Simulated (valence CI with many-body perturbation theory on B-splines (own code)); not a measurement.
Sensitivity of CI+MBPT for Pa⁷⁰⁺

Calculated by configuration interaction combined with many-body perturbation theory (CI+MBPT): three valence electrons over a frozen Dirac-Fock core [Ar], a basis of 6 s, 6 p, 5 d, 5 f, 1 g functions for each j, with the one-electron correlation potential Σ1, the two-electron term Σ2, the three-electron term Σ3, Breit, model QED; selected CI, second order for the rest, scaled by the run's own slope (own B-spline code, finite nucleus).

No measured spectrum was set against this ion. As an estimate, large intervals hold to a few tenths of a per cent, small ones and those within an open d or f shell to about a per cent. The list stops below the first excitations out of the core. Only levels of the ground parity were solved; by the run's estimate the other parity begins above the list, which can be wrong where configurations are misplaced.

The reference run has the lowest level (3d3/2^3) J=3/2 and an ionisation energy of 8589.61 eV. Its largest variational space holds 2121 state functions.

Levels are named by their leading jj configuration (3d3/2^4 stands for four electrons in 3d with j = 3/2), which in mixed levels can hold well under half, so a name can repeat and another be missing. Letters in brackets count levels of one name in rising energy.

Changed runs:
A. orbitals per symmetry with explicit Σ2 and valence Breit (the others get mean screening factors) 5 → 1
B. orbitals per symmetry with explicit Σ2 and valence Breit (the others get mean screening factors) 5 → 7; box radius (bohr) 1.6142 → 1.16
C. size limit of the variational space 10000 → 1500
D. start configuration 3d3 → 4d3 (bad on purpose)

Excitation energies of the reference run in cm⁻¹, and shifts in cm⁻¹:

```
                    Level  Reference       A        B     C
(3d3/2^2 3d5/2) J=5/2 [a]    1488070    -186     +7.7  +0.1
    (3d3/2^2 3d5/2) J=3/2    1550840    -129     +6.3  -0.4
    (3d3/2^2 3d5/2) J=9/2    1580030    -361     -0.2     0
    (3d3/2^2 3d5/2) J=7/2    1592620    -317     +1.4  -0.2
    (3d3/2^2 3d5/2) J=1/2    1607800    -174     +3.3  +0.1
(3d3/2^2 3d5/2) J=5/2 [b]    1871380    +347     -7.0  -0.2
   Ionisation energy (eV)    8589.61  +0.009  +0.0019     0
```

Run D: It gave no result: the start configuration must fill the lowest shells above the core. The program said: "4d is not the lowest shell of its kind above the core".

Run times: 4 of the runs behind this took 14 to 25 s of wall time each, on one thread of Intel Xeon Platinum 8259CL (Skylake/Cascade Lake). The hosts were shared, so the times are rough.
